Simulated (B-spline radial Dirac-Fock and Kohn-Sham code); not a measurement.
Dipole and non-dipole photoemission parameters of Cm 5f5/2

System: the free curium atom in the configuration [Rn] 5f7 6d1 7s2; threshold 12.74 eV (orbital energy of the model). The computed values come from a B-spline atomic structure program: Dirac-Hartree-Slater photoionisation with a Latter tail; cross sections with all multipoles, angular parameters from the dipole term and its interference with E2.

For linearly polarised light dσ/dΩ = σ/(4π) [1 + β P₂(cos θ) + (δ + γ cos²θ) sin θ cos φ], with θ from the polarisation vector and φ the angle between the beam and the projection of the electron momentum on the plane normal to the polarisation.

| hν (eV) | σ (kb) | β | γ | δ |
| --- | --- | --- | --- | --- |
| 57 | 6130 | 0.404 | 0.000 | 0.008 |
| 80 | 6190 | 0.378 | -0.003 | 0.008 |
| 100 | 4200 | 0.459 | -0.007 | 0.008 |
| 102 | 3990 | 0.471 | -0.007 | 0.007 |
| 197 | 85.7 | 1.681 | -0.283 | 0.039 |
| 198 | 81.3 | 1.698 | -0.294 | 0.041 |
| 300 | 51.9 | -0.618 | -0.002 | 0.031 |
| 326 | 67.4 | -0.365 | 0.030 | 0.015 |
| 400 | 92.1 | 0.065 | 0.038 | -0.002 |
| 485 | 95.6 | 0.332 | 0.020 | -0.006 |
| 489 | ? | ? | ? | ? |
| 600 | 83.9 | 0.553 | -0.005 | -0.004 |
| 618 | 81.5 | 0.579 | -0.008 | -0.003 |
| 793 | 59.1 | 0.771 | -0.025 | 0.005 |
| 849 | 53.0 | 0.814 | -0.026 | 0.009 |
| 905 | 47.5 | 0.852 | -0.026 | 0.012 |
| 1130 | 30.9 | 0.963 | -0.009 | 0.024 |
| 1190 | 27.7 | 0.984 | -0.001 | 0.027 |
| 1410 | 18.9 | 1.043 | 0.035 | 0.038 |
| 1486.9 | 16.6 | 1.058 | 0.050 | 0.042 |
| 2040 | 7.38 | 1.115 | 0.175 | 0.067 |
| 2230 | 5.78 | 1.123 | 0.222 | 0.075 |
| 2690 | 3.37 | 1.128 | 0.338 | 0.094 |
| 6000 | 0.246 | 1.009 | 1.041 | 0.215 |
| 6050 | 0.239 | 1.007 | 1.050 | 0.217 |
| 6860 | 0.152 | 0.974 | 1.180 | 0.245 |
| 8840 | 0.0591 | 0.901 | 1.448 | 0.311 |
| 10800 | 0.0273 | 0.839 | 1.657 | 0.373 |
| 12000 | 0.0180 | 0.806 | 1.766 | 0.411 |

**Question.** Give the values at 489 eV.

**Answer.** σ = 95.4 kb, β = 0.342, γ = 0.019, δ = -0.006.
